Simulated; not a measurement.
Si3+, 11 electrons, occupied as [Ne] 3s1 (the NIST ground configuration).

All-electron calculation, non-relativistic Kohn-Sham, PBE, spin-polarised, spherical densities, point nucleus; open shells are filled with parallel spins first. Program: a radial shooting solver on a logarithmic mesh with Libxc functionals.

Energy parts (eV):
| part | energy |
|---|---|
| total | -7812.469 |
| kinetic | 7802.538 |
| electron-nucleus | -18226.100 |
| Hartree | 3149.007 |
| exchange-correlation | -537.914 |

Orbitals (lengths in bohr, moments of r in powers of bohr; <r^-3> diverges for s and p1/2; r(max) is where P^2 peaks):
| orbital | occ. | eigenvalue (eV) | r(max) | <r^-3> |
|---|---|---|---|---|
| 1s up | 1 | -1818.843 | 0.07297 | - |
| 1s down | 1 | -1818.666 | 0.07298 | - |
| 2s up | 1 | -175.2841 | 0.4555 | - |
| 2s down | 1 | -174.9563 | 0.4555 | - |
| 2p up | 3 | -132.1105 | 0.3875 | 48.22 |
| 2p down | 3 | -131.7856 | 0.3874 | 48.34 |
| 3s up | 1 | -40.3168 | 1.633 | - |

The highest occupied level is 3s up at -40.317 eV. For comparison, the ionisation energy in NIST's Atomic Spectra Database is 45.142 eV (measured). In exact Kohn-Sham theory the highest level is minus the ionisation energy, but local and semilocal functionals leave it too shallow, through self-interaction and a potential that decays too fast; potentials with the right tail come closer. The spin density at the nucleus is 6.817 e/bohr^3 (1s 0.100, 2s -0.074, 3s 6.791), a Fermi contact field of 357 T. Virial ratio -V/T = 2.00127. Summed over all electrons, <r^2> = 6.833 bohr^2, which gives a Langevin (diamagnetic) susceptibility term of -5.41 x 10^-6 cm^3/mol. The electron density at the nucleus is 1768 e/bohr^3. The density falls to 0.001 e/bohr^3 at r = 3.03 bohr. Spin moment in Bohr magnetons: 1.

Run time: the calculation behind this took 0.12 s (wall time) on one thread (processor not recorded).
